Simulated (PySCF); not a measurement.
These 2 structures share the formula C4H5BF2. Computed with PBE0-D3(BJ)/def2-SVP geometry optimisation, gas phase in PySCF 2.14.0. One conformer each; no zero-point energy, no entropy. No frequencies were run at this level. Point groups hold within 0.08 Å.

**Question.** Rank from lowest to highest electronic energy at this level (kJ/mol).
A. `[CH2:1]=[CH:2]/[CH:3]=[CH:4]\[B:5]([F:6])[F:7]` with C1–C2–C3–C4 180°
B. `[CH2:1]=[CH:2]/[CH:3]=[CH:4]/[B:5]([F:6])[F:7]` with C1–C2–C3–C4 179°

**Answer.** B (0.0), A (5.3).

Neighbours about 10 kJ/mol apart or less (C=C/C=C/B(F)F and C=C/C=C\B(F)F) can change places with a better method, another conformer or zero-point energy. C=C/C=C/B(F)F and C=C/C=C\B(F)F are stereoisomers, 5.3 kJ/mol apart in the conformers taken.

```tsv
SMILES	E (Eh)	E rel (kJ/mol)	dipole (D)	point group	A, B, C (MHz)
C=C/C=C/B(F)F	-379.37541	0.0	2.70	Cs	8369, 1078, 954.7
C=C/C=C\B(F)F	-379.37339	5.3	2.36	–	6840, 1349, 1127
```

Of two timed runs behind this (PBE0-D3(BJ)/def2-SVP geometry optimisation; inputs of 12 atoms), the shorter needed 36 s of wall time and the longer 59 s, on one thread of Arm Neoverse N1 (where recorded). Some hosts were shared with other jobs.
